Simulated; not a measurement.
```yaml
crystal:
  periodic: [false, false, false]
  atoms:
    - {symbol: C, position_ang: [3.094808, 2.198782, -4.119722]}
    - {symbol: C, position_ang: [1.918876, 1.612076, -1.814327]}
    - {symbol: Si, position_ang: [0.082416, 0.638641, 1.614900]}
    - {symbol: P, position_ang: [-3.865125, -2.138214, 0.484722]}
    - {symbol: H, position_ang: [4.138796, 2.727963, -6.152167]}
    - {symbol: H, position_ang: [-0.964382, 3.362343, 3.082754]}
    - {symbol: H, position_ang: [2.233919, -0.866391, 3.557476]}
    - {symbol: H, position_ang: [-2.127162, -4.656070, -0.155367]}
    - {symbol: H, position_ang: [-4.317449, -2.980772, 3.464108]}
basis:
  gaussian: {orbitals: STO-3G}
total_charge: -1
magnetization: {spin_polarized: true, initial_magnetization: 1}
hamiltonian: {xc: {name: B3LYP5}}
```

```sh
$ dft run in.yaml --threads 2 --pin off --events-out ev --progress --plain --max-ram 4352MiB
```

Output, abridged:

```
Functional definition: B3LYP5
362 factors; integrals over basis functions are off by at most 2.3e-5 eV
mean field evaluation 1: about -18997.4596 eV, gradient 3.4e1 eV
mean field evaluation 2: about -18728.8207 eV, gradient 7.7e1 eV
mean field evaluation 4: about -19019.8860 eV, gradient 2.8e1 eV
mean field evaluation 8: about -19019.8780 eV, gradient 2.8e1 eV
mean field evaluation 16: about -19051.5642 eV, gradient 2.0e0 eV
mean field evaluation 32: about -19051.7322 eV, gradient 3.8e-2 eV
mean field evaluation 64: about -19051.7391 eV, gradient 4.0e-4 eV
mean field evaluation 192: about -19051.4132 eV, gradient 4.8e-4 eV
mean field evaluation 384: about -19051.8176 eV, gradient 6.1e-3 eV
mean field evaluation 512: about -19051.8177 eV, gradient 7.4e-3 eV
mean field evaluation 608: about -19051.8083 eV, gradient 1.3e-3 eV
mean field -19051.81792376 eV, -700.1413949123 hartree, gradient 2.7e-6 eV, S^2 6.924987; 22 other end points of the search recorded, 0 dependent functions left out
reference -19051.81828889 eV, -700.1414083303 hartree; 24, 23 occupied and 9, 10 virtual orbitals, 362 factors
Total energy: -19051.81828889 eV, -700.1414083303 hartree
```

In this input the geometry is stretched to more than twice its size. The run converged. The result belongs to that input, not to the molecule as meant.
